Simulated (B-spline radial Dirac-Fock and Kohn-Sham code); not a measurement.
Relativistic shifts of the levels of Hs⁶⁶⁺

System: the Hs⁶⁶⁺ ion in the configuration [Kr] 4d6 (predicted ground configuration).

Both columns are ΔSCF binding energies of the configuration average from a B-spline atomic structure program: non-relativistic Hartree-Fock with a point nucleus, and Dirac-Fock with a finite nucleus and the Coulomb interaction alone, averaged over the two j levels with weights 2j+1.

```
shell  Hartree-Fock (eV)  Dirac-Fock (eV)  shift (eV)  shift (%)
   1s           144830.5         178402.4   +33571.95     +23.18
   2s            29352.6          39001.5    +9648.84     +32.87
   2p            28634.4          32065.8    +3431.45     +11.98
   3s            10589.0          13249.8    +2660.80     +25.13
   3p            10241.1          11315.6    +1074.54     +10.49
   3d             9607.7           9641.2      +33.47      +0.35
   4s             5174.7           6118.7     +943.96     +18.24
   4p             5002.0           5405.4     +403.43      +8.07
   4d             4710.1           4760.6      +50.51      +1.07
```

Relativity binds 1s, 2s, 2p, 3s, 3p, 3d, 4s, 4p, 4d more strongly, among those listed most of all 2s in relative terms.

Values without a named source are computed, but for edge energies of neutral atoms, which are taken from tables.
